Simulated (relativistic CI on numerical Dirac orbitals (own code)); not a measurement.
**Ions with 39 electrons, Au40+ to Cf59+**

These numbers are calculated, not measured: Dirac-Coulomb-Breit CI, orbitals from a KLI potential per configuration, model QED (radiative potential, 1s self-energy scaled to tabulated hydrogen-like ionisation energies), unscaled Slater integrals (own radial code, finite nucleus).

CI space (outside the closed core [Ar] 3d10): 4s²4p⁶4d³, 4s²4p⁶4d5s², 4s²4p⁶4d²5s, 4s²4p⁵4d⁴, 4s²4p⁶4d²4f, 4s²4p⁶4d4f², 4s4p⁶4d⁴. Levels of other configurations are missing.

Energies above each ion's lowest level, in eV. Levels are followed by their leading LS label, which can pass from one level to another where the coupling changes.

```csv
Ion,4s²4p⁶4d³ ⁴F5/2,4s²4p⁶4d³ ⁴P3/2,4s²4p⁶4d³ ²G7/2,4s²4p⁶4d³ ⁴P1/2,4s²4p⁶4d³ ²H9/2
Au40+,22.444,25.04,27.14,27.348,27.551
Hg41+,24.212,26.833,29.023,29.2,29.403
Tl42+,26.077,28.723,31.003,31.149,31.351
Pb43+,28.042,30.715,33.081,33.199,33.399
Bi44+,30.111,32.811,35.262,35.353,35.551
At46+,34.576,37.332,39.948,39.988,40.177
Rn47+,36.979,39.764,42.459,42.476,42.659
Fr48+,39.5,42.315,45.088,45.082,45.259
Ra49+,42.144,44.989,47.838,47.811,47.981
Ac50+,44.913,47.789,50.713,50.666,50.828
Th51+,47.813,50.72,53.718,53.652,53.804
Pa52+,50.846,53.786,56.855,56.771,56.914
Cm57+,68.173,71.28,74.692,74.533,74.615
Bk58+,72.101,75.243,78.719,78.548,78.615
Cf59+,76.193,79.37,82.91,82.727,82.78
```

The lowest level keeps the configuration 4s²4p⁶4d³ and J = 3/2 throughout.

Between Z = 91 and 98 the energy of 4s²4p⁶4d³ ⁴F5/2 follows a local power law Z^5.5. For orientation: electrostatic splittings inside a shell grow about linearly with the screened charge, excitations that change n as its square, and fine structure as its fourth power; written in Z itself the exponents are larger, since the screened charge grows faster in proportion.

Timing: 15 timed runs behind this took 0.39 to 0.71 s of wall time each (median 0.43 s), on one thread (processor not recorded).
